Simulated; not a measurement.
Reactions of `[SiH3][GeH2][CH2]S`.

Gas-phase electronic energies from the program, PBE0-D4/def2-TZVP geometries. CCSD(T)/CBS adds triple-zeta CCSD(T) − MP2 to the extrapolated MP2 energy (def2 sets, frozen cores). This one scheme is used for every species. Double bonds are as drawn, so ΔE can hold a change between cis and trans. Functionals use def2-TZVPP. For Ge, Mg outer-core shells are correlated without core-valence functions, which leaves a few kJ/mol of doubt a bond. Scalar relativity is left out up to krypton. Each species was taken in one conformer, which may not be the lowest.

| reaction | CCSD(T)/CBS(def2) (kJ/mol) |
| --- | --- |
| `[SiH3][GeH2][CH2]S` + CH₄ → `C[CH2][GeH2][SiH3]` + H₂S | 1 |
| `[SiH3][GeH2][CH2]S` + `OBF` → `O[B](F)[GeH2][SiH3]` + CH₃SH | -3 |
| `[SiH3][GeH2][CH2]S` + `[SiH3][SiH2][GeH2][GeH2][SiH2][SiH3]` → `[SiH3][SiH2][GeH2][GeH2][GeH2][SiH3]` + `[SiH3][SiH2]CS` | -21 |
| `[SiH3][GeH2][CH2]S` + `O=CO` → `O=C(O)CS` + `[SiH3][GeH3]` | ? |
| `[SiH3][GeH2][CH2]S` + `C[O][Mg][O]C` → `C[O][Mg][O][SiH3]` + `[CH3][GeH2][CH2]S` | ? |
| `[SiH3][GeH2][CH2]S` + `C[NH][GeH3]` → `C[N]([SiH3])[GeH3]` + `S[CH2][GeH3]` | ? |
| `[SiH3][GeH2][CH2]S` + `O=C[SiH2]F` → `O=[CH][GeH2][SiH3]` + `F[SiH2]CS` | -14 |
| `[SiH3][GeH2][CH2]S` + `C[CH]1[S][GeH2]1` → `[SiH3][CH]1[S][GeH2]1` + `[CH3][GeH2][CH2]S` | -20 |
| `[SiH3][GeH2][CH2]S` + `OBC(F)Cl` → `OB([SiH3])C(F)Cl` + `S[CH2][GeH3]` | 51 |
| `[SiH3][GeH2][CH2]S` + `C/N=C\N` → `S[CH2][GeH3]` + `C/N=C/N[SiH3]` | -43 |

Q: Fill in the missing values. (An estimate is asked.)

A: Computed: `[SiH3][GeH2][CH2]S` + `O=CO` → `O=C(O)CS` + `[SiH3][GeH3]`: +5.9 kJ/mol; `[SiH3][GeH2][CH2]S` + `C[O][Mg][O]C` → `C[O][Mg][O][SiH3]` + `[CH3][GeH2][CH2]S`: -199.2 kJ/mol; `[SiH3][GeH2][CH2]S` + `C[NH][GeH3]` → `C[N]([SiH3])[GeH3]` + `S[CH2][GeH3]`: -36.1 kJ/mol.

Largest T1 diagnostic: 0.016, for `O=CO`.

Wall times of runs on species here (3 to 20 atoms): PBE0-D4/def2-TZVPP single point (28 runs), 0.25 to 20 s each on 2 to 6 threads, plus one NVIDIA H100 GPU for 3 of the runs; CCSD(T)/def2-TZVPP single point (28 runs), 0.3 s to 8.2 min each on 2 to 6 threads, plus one NVIDIA H100 GPU for 3 of the runs. They ran on various AMD EPYC, Arm Neoverse and Intel Xeon processors (where recorded). Some hosts and some GPUs were shared, and the program was a development build.
